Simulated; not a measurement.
GaEt2Br (C₄H₁₀BrGa). Charge 0, multiplicity 1. Geometry r2SCAN-D4/def2-SVP, basis def2-TZVP.

```xyz
16

Ga    0.084    0.147   -0.031
C    -0.551   -0.789   -1.642
C    -0.453   -0.013   -2.955
H    -1.592   -1.106   -1.439
H     0.028   -1.731   -1.694
H    -0.810   -0.614   -3.809
H    -1.051    0.912   -2.927
H     0.584    0.290   -3.171
C    -0.024   -0.364    1.867
C     0.706    0.546    2.853
H     0.340   -1.407    1.936
H    -1.103   -0.424    2.106
H     0.582    0.200    3.893
H     1.787    0.587    2.644
H     0.336    1.582    2.799
Br    1.137    2.184   -0.432
```

| run | HOMO (eV) | LUMO (eV) |
| --- | --- | --- |
| A | -9.62 | 0.94 |
| B | -6.14 | -1.73 |
| C | -7.10 | -1.21 |
| D | -6.46 | -1.66 |
| E | -7.32 | -0.95 |
| F | -6.39 | -1.51 |

B3LYP takes the VWN-RPA correlation.

The runs used B3LYP, B97M-V, PBE, PBE0, r2SCAN, ωB97X-V. Estimate which is which.

A ωB97X-V (range-separated); B PBE (0 % exact exchange); C B3LYP (20 % exact exchange); D B97M-V (0 % exact exchange); E PBE0 (25 % exact exchange); F r2SCAN (0 % exact exchange). Exact exchange lowers occupied and raises empty levels; among semilocal functionals meta-GGAs tend to open the gap a little, and such runs are hard to tell apart. The gap grows from 4.40 eV (PBE) to 10.56 eV (ωB97X-V).

Timing: 6 timed runs behind this (inputs of 16 atoms) needed 13 to 17 s of wall time each (median 14 s), on one NVIDIA H100 GPU, with 2 threads of AMD EPYC 7R13. Of these: r2SCAN-D4/def2-TZVP single point, 13 s; wB97X-V/def2-TZVP single point, 15 s; B97M-V/def2-TZVP single point, 17 s. Each time covers all that its run computed. The hosts and some GPUs were shared with other jobs. The program was a development build.
